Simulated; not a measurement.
The gradient vanishes at this geometry of [TaH6]−.

```xyz
7

Ta     0.0000     0.0000     0.0000
H      0.0000     0.0000     1.8856
H      0.0000     0.0000    -1.8856
H      1.8856     0.0000     0.0000
H      0.0000     1.8856     0.0000
H     -1.8856     0.0000     0.0000
H      0.0000    -1.8856     0.0000
```
Charge -1, spin multiplicity 1.

Problem. Is this stationary point a minimum or a saddle point for PBE-D3(BJ)/def2-TZVPD with def2 ECPs, restricted? Give the evidence from the Hessian.

Solution. Saddle of order 6, 1138i, 1138i, 1138i, 925i cm⁻¹. Harmonic wavenumbers (cm⁻¹): 1138i, 1138i, 1138i, 925i, 925i, 925i, 678, 678, 678, 1474, 1474, 1474 (the lowest ones). The lowest imaginary mode moves mainly H2, H3, H7, H5. Stepping along it and relaxing lowers the energy by 34.0 kcal/mol: the bonds are kept, in a shape that is six-coordinate with largest angles of 180° and 129° (that point against this one: H–Ta 1.81/1.89 against 1.89 Å; sorted bond angles differing by up to 51°), and the point group is then D2d (saddle of order 2, 500i, 500i cm⁻¹). Further pushes lead 15.6 kcal/mol lower still, to a minimum (same bonds, six-coordinate with largest angles of 127° and 127°; C3v). The finite-difference Hessian keeps the D3 coordination weights fixed. Spin–orbit coupling is left out, which matters for heavy atoms.
